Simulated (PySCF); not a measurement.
**Cost of response and excited-state runs on SMILES C=CCC(=O)N([SiH3])[SiH2]O, C4H11NO2Si2**

Bonds (- single, = double, # triple, : aromatic): C1=C2, C2-C3, C3-C4, C4=O5, C4-N6, N6-Si7, N6-Si8, Si8-O9. C1 carries H10, H11; C2 carries H12; C3 carries H13, H14; Si7 carries H15, H16, H17; Si8 carries H18, H19; O9 carries H20. H11 is cis to C3; H10 is trans to C3.

PySCF with density fitting, on 1 thread of an Arm Neoverse V1, shared host. Command: `OMP_NUM_THREADS=1 python excited_run.py task.json out`

(1) How long does this run take, and how much memory?
- excited states, LC-wPBE/def2-SVP; Tamm-Dancoff; spin-orbit couplings; 6 states; 4 triplets; quadratic response for 4 states

## Answers

(1) 
| run | level | basis functions | wall time | peak memory (GiB) |
| --- | --- | --- | --- | --- |
| excited states | LC-wPBE/def2-SVP | 189 | 74 s | 0.85 |

Times from a shared host are rough.
